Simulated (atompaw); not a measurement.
# Scattering properties, PAW (atompaw) potential for plutonium (Pu)

- Element: Pu (Z = 94)
- Generator: atompaw 4.2.0.5
- Type: PAW
- Functional: PBEsol
- Relativity: scalar-relativistic
- Frozen core: [Xe] 4f14 5d10
- Valence charge: 16
- Reference configuration: 5f6 6s2 6p6 6d0 7s2 7p0
- Partial waves: 6s (bound): rc 1.80 bohr; 7s (bound): rc 1.95 bohr; 6p (bound): rc 2.90 bohr; 7p (bound, empty): rc 2.95 bohr; 6d (bound, empty): rc 2.95 bohr; 6d channel at 2.5 Ry: rc 2.95 bohr; 5f (bound): rc 2.95 bohr; 5f channel at 1.75 Ry: rc 2.95 bohr
- Local potential: ultrasoft scheme with l = 4 at 0 Ry, radius 2.25 bohr
- Core correction: smooth core density matched at 1.70 bohr
- Augmentation charge: sinc compensation charge, radius 2.65 bohr; PAW radius 2.95 bohr; waves and projectors: custom polynom2 7 10 vanderbiltortho

The phase is arctan(r·u′/u) with u = r·R(r), unwrapped; energies in Ry, scanned from -6 to 5 Ry. A pole is an energy at which the radial function vanishes at the test radius. The pseudo phase is shifted by a multiple of π to meet the all-electron one at the reference energy, and phase errors are pseudo minus all-electron; the curves can meet again beyond the range given. Levels narrower than the energy grid can be missing from the lists of poles.

Q: For each channel, where are the poles, and over which energies does the pseudopotential scatter like the atom?

A:

| channel | radius (bohr) | reference energy (Ry) | poles, all-electron | poles, pseudo | unbroken range about the reference energy with phases within 0.05 rad | phase error 1 Ry above the reference energy (rad) |
| --- | --- | --- | --- | --- | --- | --- |
| s | 2.95 | -0.29 | -3.55, 2.63 | -3.55, 2.46 | below 3.4 | -0.004 |
| p | 2.95 | -0.07 | -1.40, 4.52 | -1.40, 3.16 | below 1.1 | -0.022 |
| d | 2.95 | -0.10 | 1.05 | 1.05 | below 3.8 | -0.000 |
| f | 2.95 | -0.15 | -0.03, 4.17 | -0.03 | below 3.4 | +0.015 |

Phases in the s channel:

```csv
E (Ry),all-electron,pseudo
-6.00,1.416,1.416
-5.52,1.407,1.407
-5.04,1.395,1.395
-4.56,1.377,1.377
-4.08,1.339,1.339
-3.60,-1.418,-1.418
-3.12,-1.745,-1.745
-2.64,-1.787,-1.787
-2.16,-1.826,-1.826
-1.68,-1.877,-1.877
-1.20,-1.958,-1.959
-0.72,-2.117,-2.117
-0.24,-2.535,-2.535
0.24,-3.609,-3.611
0.72,-4.273,-4.277
1.20,-4.499,-4.504
1.68,-4.604,-4.611
2.16,-4.668,-4.679
2.64,-4.714,-4.731
3.12,-4.751,-4.784
3.60,-4.787,-4.863
4.08,-4.825,-5.152
4.56,-4.871,-7.562
```

The atompaw run behind this took 12 s of wall time on one thread (processor not recorded).
